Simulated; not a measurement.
Q: Species: Md2+. Configuration: [Rn] 5f11.5 6d0.5 7p1 (fractional occupations, a model configuration). Calculated with a radial shooting solver on a logarithmic mesh with Libxc functionals: scalar-relativistic Kohn-Sham, PBE, spin-polarised, spherical densities, finite nucleus; open shells are filled with parallel spins first (spin-orbit coupling, left out, can overturn this in heavy ions); Fermi nuclear charge, rms radius 5.89 fm (estimated from 0.836 A^(1/3) + 0.57 fm). Some entries of the table are withheld. Estimate them.

orbital,occ.,eigenvalue (eV),<1/r> (bohr^-1)
1s up,1,-146236.4,146.7
1s down,1,-146236.4,146.7
2s up,1,-28396.58,34.66
2s down,1,-28396.56,34.66
2p up,3,-22724.15,27.27
2p down,3,-22724.12,27.27
3s up,1,-7395.824,12.64
3s down,1,-7395.428,12.64
3p up,3,-5853.841,10.60
3p down,3,-5853.416,10.60
3d up,5,-4703.896,9.712
3d down,5,-4703.554,9.713
4s up,1,-2000.553,5.543
4s down,1,-2000.295,5.542
4p up,3,-1498.807,4.740
4p down,3,-1498.594,4.740
4d up,5,-1060.586,4.273
4d down,5,-1060.345,4.273
4f up,7,-620.3632,3.933
4f down,7,-619.9807,3.933
5s up,1,-481.5798,2.571
5s down,1,-480.4109,2.574
5p up,3,-320.2087,2.177
5p down,3,-318.7444,2.180
5d up,5,-169.2887,1.834
5d down,5,-167.6265,1.836
6s up,1,-87.0189,1.102
6s down,1,-85.5117,1.098
6p up,3,-48.6891,0.8531
6p down,3,-47.4449,0.8497
5f up,7,(1),1.299
5f down,4.5,(2),1.296
6d up,0.5,-18.1150,0.5397
6d down,0,-17.0524,0.5414
7p up,1,-13.0458,0.3186

A: 
(1) 5f up eigenvalue (eV): -31.6608
(2) 5f down eigenvalue (eV): -29.9953

Timing: the run behind this took 0.6 s on one thread (processor not recorded).
